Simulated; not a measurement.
The numbers below are computed, except where a source is named.
Orbital eigenvalues (eV) of neutral radium, [Rn] 7s2, at several levels of relativity; Dirac values are averaged over j with weights 2j + 1. Spin-unpolarised spherical Kohn-Sham, PBE, point nucleus unless stated (finite: rms radius 5.7211 fm), a radial shooting solver on a logarithmic mesh with Libxc functionals. A level marked "c x" has the speed of light scaled by that factor.

| shell | non-rel. | scalar-rel., finite nucleus | Dirac, c x 0.85 | Dirac, c x 5 | change of magnitude, last against first (%) |
|---|---|---|---|---|---|
| 4s | -940.84 | -1164.7 | -1293.2 | -947.59 | +0.72 |
| 4p | -823.16 | -888.28 | -940.83 | -825.66 | +0.30 |
| 4d | -604.54 | -592.37 | -581.83 | -604.09 | -0.07 |
| 4f | -303.98 | -272.55 | -256.49 | -302.76 | -0.40 |
| 5s | -194.49 | -242.17 | -269.96 | -195.90 | +0.72 |
| 5p | -151.06 | -159.65 | -168.44 | -151.41 | +0.23 |
| 5d | -76.714 | -69.224 | -64.857 | -76.438 | -0.36 |
| 6s | -28.480 | -34.921 | -38.848 | -28.660 | +0.63 |
| 6p | -17.191 | -16.590 | -17.017 | -17.179 | -0.07 |
| 7s | -2.9922 | -3.2795 | -3.4871 | -3.0003 | +0.27 |
| 6d (empty) | -2.6202 | -1.3162 | -0.80359 | -2.5682 | -1.99 |
| 7p (empty) | -1.3301 | -1.0112 | -0.89628 | -1.3208 | -0.70 |

Timing: 4 timed runs behind this took 0.13 to 0.22 s of wall time each, on one thread (processor not recorded).
